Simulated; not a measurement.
Correlation energies from several functionals, in hartree. Species: Lr+ [Rn] 5f14 7s2; Li2+ 1s1. Calculated with a radial shooting solver on a logarithmic mesh with Libxc functionals: non-relativistic Kohn-Sham, r2SCAN, spin-polarised, spherical densities, point nucleus; meta-GGA in the generalised Kohn-Sham scheme. Every spin shell is full or empty, so the densities are truly spherical. Functionals are evaluated on that one density, not self-consistently.

functional      Lr+        Li2+
PW92        -11.049   -0.034201
PZ          -11.064   -0.034326
Wigner      -5.5403           0
Chachiyo    -10.939   -0.033857
PBE         -6.6585  -0.0062186
PBEsol      -7.4090  -0.0086245
LYP         -5.6806           0
P86         -7.4539   0.0043580
PW91        -7.1206  -0.0077506
AM05        -10.468   -0.029873
OP (B88)    -5.5958           0
TPSS        -6.6560           0
revTPSS     -6.7042           0
r2SCAN      -6.7312           0
B95         -8.3360           0

Cost: of two timed runs behind this, the shorter needed 0.09 s of wall time and the longer 0.47 s, on one thread (processor not recorded).
